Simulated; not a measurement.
Results of a calculation; reference values are marked as such.
Eu15+, configuration [Kr] 4d10 4f2.

Level of theory: Dirac Kohn-Sham, BLYP, spin-unpolarised, spherical densities, finite nucleus; open shells fill j = l - 1/2 first; Fermi nuclear charge, rms radius 5.1115 fm (a radial shooting solver on a logarithmic mesh with Libxc functionals).

Energy parts (eV):
part                      energy
total                 -293404.00
kinetic                319139.77
electron-nucleus      -704404.33
Hartree                 98195.93
exchange-correlation    -6335.37

Orbitals (lengths in bohr, moments of r in powers of bohr):
\begin{tabular}{lrrrr}
orbital & occ. & eigenvalue (eV) & <r^2> & <r^4> \\ \hline
1s1/2 & 2 & -48638.25 & 0.0006793 & 1.226e-06 \\
2s1/2 & 2 & -8249.035 & 0.01062 & 0.0001955 \\
2p1/2 & 2 & -7843.144 & 0.007724 & 0.0001212 \\
2p3/2 & 4 & -7194.887 & 0.008963 & 0.0001578 \\
3s1/2 & 2 & -2064.095 & 0.07098 & 0.007618 \\
3p1/2 & 2 & -1888.693 & 0.06622 & 0.006945 \\
3p3/2 & 4 & -1756.398 & 0.07331 & 0.008450 \\
3d3/2 & 4 & -1452.452 & 0.05873 & 0.006158 \\
3d5/2 & 6 & -1423.682 & 0.06071 & 0.006543 \\
4s1/2 & 2 & -651.6232 & 0.3468 & 0.1723 \\
4p1/2 & 2 & -582.9326 & 0.3612 & 0.1909 \\
4p3/2 & 4 & -551.8414 & 0.3944 & 0.2270 \\
4d3/2 & 4 & -437.6603 & 0.4301 & 0.2851 \\
4d5/2 & 6 & -431.7488 & 0.4413 & 0.2996 \\
4f5/2 & 2 & -294.1837 & 0.5084 & 0.4555 \\
4f7/2 & 0 & -293.1208 & 0.5136 & 0.4640 \\
5s1/2 & 0 & -292.1484 & 1.383 & 2.602 \\
5p1/2 & 0 & -266.4813 & 1.513 & 3.133 \\
5p3/2 & 0 & -257.8468 & 1.617 & 3.567 \\
\end{tabular}

The highest occupied level is 4f5/2 at -294.18 eV. For comparison, the ionisation energy in NIST's Atomic Spectra Database is 311 eV (theoretical). In exact Kohn-Sham theory the highest level is minus the ionisation energy, but local and semilocal functionals leave it too shallow, through self-interaction and a potential that decays too fast; potentials with the right tail come closer.

Beside tabulated values, note that spin-unpolarised runs miss the spin-polarisation part of the exchange energy of open shells.

Time and hardware: the run behind this took 0.12 s (wall time) on one thread (processor not recorded).
